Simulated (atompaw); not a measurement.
# Which change was made? (Ac, PAW (atompaw))

atompaw 4.2.0.5 input, output lines left out:

```
Ac 89
GGA-PBESOL scalarrelativistic loggrid 2001 logderivrange -5 5 251
7 7 6 4 0 0
7 1 0
6 2 1
0 0 0
c
c
c
c
c
v
v
c
c
c
c
v
v
c
c
c
v
c
3
3.00 2.60 2.00 1.90
n
n
y
1.3
n
y
-0.1
n
custom polynom2 7 10 vanderbiltortho sinc
4 0 ultrasoft
2.05
3.00
3.00
3.00
3.00
3.00
3.00
```

Cutoffs, loose and tight: the cutoffs (Ry, on a coarse ladder) from which the occupation-weighted sum of valence levels, in a spherical-Bessel basis at the reference potential, stays within 10 and 1 mRy of its value at 400 Ry. They see the waves, projectors and local potential, not the compensation charge or the core.

The base gives: outcome: generated; cutoff, loose: 18 Ry; cutoff, tight: 40 Ry; bound ghosts: s.

(1) After one change the result is: outcome: generated; cutoff, loose: 12 Ry; cutoff, tight: 18 Ry; bound ghosts: none. Which change was it?
A. local potential ultrasoft scheme with l = 4 at 0 Ry, radius 2.90 bohr
B. augmentation sinc compensation charge, radius 2.60 bohr; PAW radius 3.00 bohr; waves and projectors: custom polynom vanderbiltortho
C. augmentation sinc compensation charge, radius 2.60 bohr; PAW radius 3.00 bohr; waves and projectors: custom rrkj vanderbiltortho

Answers

(1) B. The others give: local potential ultrasoft scheme with l = 4 at 0 Ry, radius 2.90 bohr → outcome: generated; cutoff, loose: 18 Ry; cutoff, tight: 40 Ry; bound ghosts: none | augmentation sinc compensation charge, radius 2.60 bohr; PAW radius 3.00 bohr; waves and projectors: custom rrkj vanderbiltortho → outcome: failed: atompaw: The overlap operator has at least one negative eigenvalue!.

Run times: 4 timed runs behind this (1 unconverged or failed) lasted 32 to 34 s of wall time each, on one thread (processor not recorded).
